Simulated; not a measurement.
The multiplicity was assumed; other spin states weren't computed.

Species: C6F13 with the pieces (SMILES) F[C](F)C(F)(F)C(F)(F)C(F)(F)C(F)(F)C(F)(F)F (charge 0, multiplicity 2).

These are PBE0-D3(BJ)/def2-SVP values and carry that method's errors. No frequencies were computed at this level.

Input:
```yaml
crystal:
  periodic: [false, false, false]
  atoms:
    - { symbol: F, position_ang: [2.741964, 1.442462, 0.765519] }
    - { symbol: C, position_ang: [2.950975, 0.427547, -0.056445] }
    - { symbol: F, position_ang: [3.269217, 0.835148, -1.270903] }
    - { symbol: C, position_ang: [2.06668, -0.787524, 0.053371] }
    - { symbol: F, position_ang: [2.537463, -1.63012, 1.001304] }
    - { symbol: F, position_ang: [2.088376, -1.461642, -1.10704] }
    - { symbol: C, position_ang: [0.559256, -0.508984, 0.448533] }
    - { symbol: F, position_ang: [-0.034305, -1.687335, 0.694422] }
    - { symbol: F, position_ang: [0.524719, 0.199526, 1.587425] }
    - { symbol: C, position_ang: [-0.238391, 0.224402, -0.670046] }
    - { symbol: F, position_ang: [-0.451515, -0.62189, -1.687403] }
    - { symbol: F, position_ang: [0.509946, 1.236798, -1.150329] }
    - { symbol: C, position_ang: [-1.60564, 0.825173, -0.212789] }
    - { symbol: F, position_ang: [-2.18867, 1.377681, -1.289432] }
    - { symbol: F, position_ang: [-1.387899, 1.811709, 0.671365] }
    - { symbol: C, position_ang: [-2.607178, -0.196335, 0.413297] }
    - { symbol: F, position_ang: [-2.236691, -0.522832, 1.645452] }
    - { symbol: F, position_ang: [-2.682848, -1.306362, -0.31087] }
    - { symbol: F, position_ang: [-3.815357, 0.342482, 0.474669] }
basis:
  gaussian: { orbitals: def2-svp }
hamiltonian:
  xc: pbe0
  dispersion: d3bj
relax:
  max_steps: 150
magnetization:
  spin_polarized: true
  initial_magnetization: 1
```

Output:

```
Functional definition: PBE0
2850 factors; integrals over basis functions are off by at most 2.4e-4 eV
mean field evaluation 1: about -41460.6554 eV, gradient 4.6e1 eV
mean field evaluation 2: about -41454.0536 eV, gradient 6.6e1 eV
mean field evaluation 4: about -41466.5413 eV, gradient 1.6e0 eV
mean field evaluation 8: about -41466.7164 eV, gradient 1.5e-1 eV
mean field evaluation 16: about -41466.7166 eV, gradient 1.4e-4 eV
mean field -41466.71659069 eV, -1523.8737275578 hartree, gradient 2.7e-5 eV, S^2 0.752940; 0 other end points of the search recorded, 0 dependent functions left out
reference -41466.71660545 eV, -1523.8737281004 hartree; 77, 76 occupied and 189, 190 virtual orbitals, 2850 factors
relax step   1: F+E_penalty+E_count = -41467.16854724 eV  Δ(F+E_penalty+E_count) = +0.000e0 eV  max|allowed force component| = 7.110e-1 eV/Å  Δτ_max = 0.0000 Å  (33 SCF iters, accepted)
these checks for a lower state are left out or cut short: starts, cluster_reference, orbital_swaps, neighbouring_geometries, increment
2850 factors; integrals over basis functions are off by at most 2.6e-4 eV
mean field -41466.79717785 eV, -1523.8766890812 hartree, gradient 1.1e-5 eV, S^2 0.752671; 0 other end points of the search recorded, 0 dependent functions left out
reference -41466.79719263 eV, -1523.8766896244 hartree; 77, 76 occupied and 189, 190 virtual orbitals, 2850 factors
relax step   2: F+E_penalty+E_count = -41467.24967791 eV  Δ(F+E_penalty+E_count) = -8.113e-2 eV  max|allowed force component| = 4.747e-1 eV/Å  Δτ_max = 0.0418 Å  (34 SCF iters, accepted)
these checks for a lower state are left out or cut short: starts, cluster_reference, orbital_swaps, neighbouring_geometries, increment
2850 factors; integrals over basis functions are off by at most 2.7e-4 eV
mean field evaluation 32: about -41466.8160 eV, gradient 4.2e-4 eV
mean field -41466.81603555 eV, -1523.8773820890 hartree, gradient 2.1e-5 eV, S^2 0.752616; 0 other end points of the search recorded, 0 dependent functions left out
reference -41466.81605030 eV, -1523.8773826309 hartree; 77, 76 occupied and 189, 190 virtual orbitals, 2850 factors
relax step   3: F+E_penalty+E_count = -41467.26970027 eV  Δ(F+E_penalty+E_count) = -2.002e-2 eV  max|allowed force component| = 7.982e-2 eV/Å  Δτ_max = 0.0485 Å  (33 SCF iters, accepted)
these checks for a lower state are left out or cut short: starts, cluster_reference, orbital_swaps, neighbouring_geometries, increment
2850 factors; integrals over basis functions are off by at most 2.7e-4 eV
mean field -41466.82885224 eV, -1523.8778530938 hartree, gradient 1.5e-5 eV, S^2 0.752601; 0 other end points of the search recorded, 0 dependent functions left out
reference -41466.82886691 eV, -1523.8778536329 hartree; 77, 76 occupied and 189, 190 virtual orbitals, 2850 factors
relax step   4: F+E_penalty+E_count = -41467.28253178 eV  Δ(F+E_penalty+E_count) = -1.283e-2 eV  max|allowed force component| = 1.166e-1 eV/Å  Δτ_max = 0.1389 Å  (32 SCF iters, accepted)
these checks for a lower state are left out or cut short: starts, cluster_reference, orbital_swaps, neighbouring_geometries, increment
2850 factors; integrals over basis functions are off by at most 2.7e-4 eV
mean field -41466.83338109 eV, -1523.8780195260 hartree, gradient 2.4e-5 eV, S^2 0.752609; 0 other end points of the search recorded, 0 dependent functions left out
reference -41466.83339571 eV, -1523.8780200632 hartree; 77, 76 occupied and 189, 190 virtual orbitals, 2850 factors
relax step   5: F+E_penalty+E_count = -41467.28604382 eV  Δ(F+E_penalty+E_count) = -3.512e-3 eV  max|allowed force component| = 1.211e-1 eV/Å  Δτ_max = 0.0733 Å  (32 SCF iters, accepted)
these checks for a lower state are left out or cut short: starts, cluster_reference, orbital_swaps, neighbouring_geometries, increment
2850 factors; integrals over basis functions are off by at most 2.7e-4 eV
mean field -41466.83564076 eV, -1523.8781025673 hartree, gradient 1.9e-5 eV, S^2 0.752616; 0 other end points of the search recorded, 0 dependent functions left out
reference -41466.83565538 eV, -1523.8781031045 hartree; 77, 76 occupied and 189, 190 virtual orbitals, 2850 factors
relax step   6: F+E_penalty+E_count = -41467.28780368 eV  Δ(F+E_penalty+E_count) = -1.760e-3 eV  max|allowed force component| = 1.507e-2 eV/Å  Δτ_max = 0.0432 Å  (33 SCF iters, accepted)
these checks for a lower state are left out or cut short: starts, cluster_reference, orbital_swaps, neighbouring_geometries, increment
2850 factors; integrals over basis functions are off by at most 2.7e-4 eV
mean field -41466.83588094 eV, -1523.8781113937 hartree, gradient 1.9e-5 eV, S^2 0.752608; 0 other end points of the search recorded, 0 dependent functions left out
reference -41466.83589556 eV, -1523.8781119310 hartree; 77, 76 occupied and 189, 190 virtual orbitals, 2850 factors
relax step   7: F+E_penalty+E_count = -41467.28799960 eV  Δ(F+E_penalty+E_count) = -1.959e-4 eV  max|allowed force component| = 1.012e-2 eV/Å  Δτ_max = 0.0146 Å  (34 SCF iters, accepted)
these checks for a lower state are left out or cut short: starts, cluster_reference, orbital_swaps, neighbouring_geometries, increment
2850 factors; integrals over basis functions are off by at most 2.7e-4 eV
mean field evaluation 64: about -41466.6700 eV, gradient 7.7e-3 eV
mean field -41466.83615918 eV, -1523.8781216189 hartree, gradient 1.9e-5 eV, S^2 0.752611; 0 other end points of the search recorded, 0 dependent functions left out
reference -41466.83617381 eV, -1523.8781221566 hartree; 77, 76 occupied and 189, 190 virtual orbitals, 2850 factors
relax step   8: F+E_penalty+E_count = -41467.28811232 eV  Δ(F+E_penalty+E_count) = -1.127e-4 eV  max|allowed force component| = 1.010e-2 eV/Å  Δτ_max = 0.0216 Å  (34 SCF iters, accepted)
these checks for a lower state are left out or cut short: starts, cluster_reference, orbital_swaps, neighbouring_geometries, increment
2850 factors; integrals over basis functions are off by at most 2.7e-4 eV
mean field -41466.83616457 eV, -1523.8781218169 hartree, gradient 2.6e-5 eV, S^2 0.752609; 0 other end points of the search recorded, 0 dependent functions left out
reference -41466.83617921 eV, -1523.8781223548 hartree; 77, 76 occupied and 189, 190 virtual orbitals, 2850 factors
relax step   9: F+E_penalty+E_count = -41467.28815380 eV  Δ(F+E_penalty+E_count) = -4.148e-5 eV  max|allowed force component| = 5.285e-3 eV/Å  Δτ_max = 0.0094 Å  (27 SCF iters, accepted)
these checks for a lower state are left out or cut short: starts, cluster_reference, orbital_swaps, neighbouring_geometries, increment
2850 factors; integrals over basis functions are off by at most 2.7e-4 eV
mean field -41466.83614748 eV, -1523.8781211887 hartree, gradient 1.9e-5 eV, S^2 0.752609; 0 other end points of the search recorded, 0 dependent functions left out
reference -41466.83616211 eV, -1523.8781217265 hartree; 77, 76 occupied and 189, 190 virtual orbitals, 2850 factors
relax step  10: F+E_penalty+E_count = -41467.28819051 eV  Δ(F+E_penalty+E_count) = -3.670e-5 eV  max|allowed force component| = 2.771e-3 eV/Å  Δτ_max = 0.0138 Å  (33 SCF iters, accepted)
these checks for a lower state are left out or cut short: starts, cluster_reference, orbital_swaps, neighbouring_geometries, increment
2850 factors; integrals over basis functions are off by at most 2.8e-4 eV
mean field -41466.83609426 eV, -1523.8781192332 hartree, gradient 2.6e-5 eV, S^2 0.752609; 0 other end points of the search recorded, 0 dependent functions left out
reference -41466.83610890 eV, -1523.8781197709 hartree; 77, 76 occupied and 189, 190 virtual orbitals, 2850 factors
relax step  11: F+E_penalty+E_count = -41467.28820226 eV  Δ(F+E_penalty+E_count) = -1.176e-5 eV  max|allowed force component| = 3.803e-3 eV/Å  Δτ_max = 0.0103 Å  (26 SCF iters, accepted)
2850 factors; integrals over basis functions are off by at most 2.8e-4 eV
mean field evaluation 96: about -41466.8344 eV, gradient 6.4e-1 eV
mean field -41466.83609426 eV, -1523.8781192332 hartree, gradient 2.6e-5 eV, S^2 0.752609; 1 other end points of the search recorded, 0 dependent functions left out
reference -41466.83610890 eV, -1523.8781197709 hartree; 77, 76 occupied and 189, 190 virtual orbitals, 2850 factors
Total energy: -41467.28821690 eV, -1523.8947344335 hartree
Atom 0 at     3.005202     1.301206     0.735249 Å, force    -0.001018    -0.000809    -0.001373 eV/Å
Atom 1 at     3.004043     0.361321    -0.176911 Å, force     0.001123     0.000757    -0.000706 eV/Å
Atom 2 at     3.030092     0.835090    -1.395421 Å, force    -0.002940    -0.000718     0.002230 eV/Å
Atom 3 at     2.062648    -0.795455     0.073076 Å, force     0.000782    -0.002950    -0.000937 eV/Å
Atom 4 at     2.543656    -1.495091     1.114462 Å, force    -0.000408     0.000263     0.000132 eV/Å
Atom 5 at     2.052046    -1.568973    -1.017183 Å, force    -0.000061     0.001555     0.001419 eV/Å
Atom 6 at     0.584921    -0.477608     0.459691 Å, force     0.000277     0.003420     0.001419 eV/Å
Atom 7 at    -0.016285    -1.650046     0.697143 Å, force     0.002198    -0.002110    -0.002009 eV/Å
Atom 8 at     0.594797     0.247702     1.582787 Å, force     0.000405    -0.000594    -0.001071 eV/Å
Atom 9 at    -0.226866     0.272900    -0.616873 Å, force     0.001040     0.003803     0.000873 eV/Å
Atom 10 at    -0.372045    -0.515456    -1.681445 Å, force     0.000857     0.000261     0.000420 eV/Å
Atom 11 at     0.474221     1.363850    -0.971316 Å, force     0.001813    -0.001831    -0.000531 eV/Å
Atom 12 at    -1.629670     0.799818    -0.195926 Å, force    -0.001630    -0.001307    -0.000262 eV/Å
Atom 13 at    -2.168734     1.320313    -1.304411 Å, force     0.000610    -0.001376     0.001754 eV/Å
Atom 14 at    -1.471645     1.768350     0.708196 Å, force    -0.000641    -0.001044    -0.002257 eV/Å
Atom 15 at    -2.639661    -0.225551     0.372371 Å, force     0.000360     0.001350     0.000763 eV/Å
Atom 16 at    -2.297561    -0.575326     1.602415 Å, force    -0.001720    -0.000033    -0.001179 eV/Å
Atom 17 at    -2.692358    -1.303878    -0.393575 Å, force    -0.000302     0.001347     0.000437 eV/Å
Atom 18 at    -3.836698     0.336739     0.407772 Å, force    -0.000746     0.000013     0.000877 eV/Å
Dipole moment:     0.061021     0.032864    -0.009208 e Å
```

Cost: around 15 core-minutes (rough).
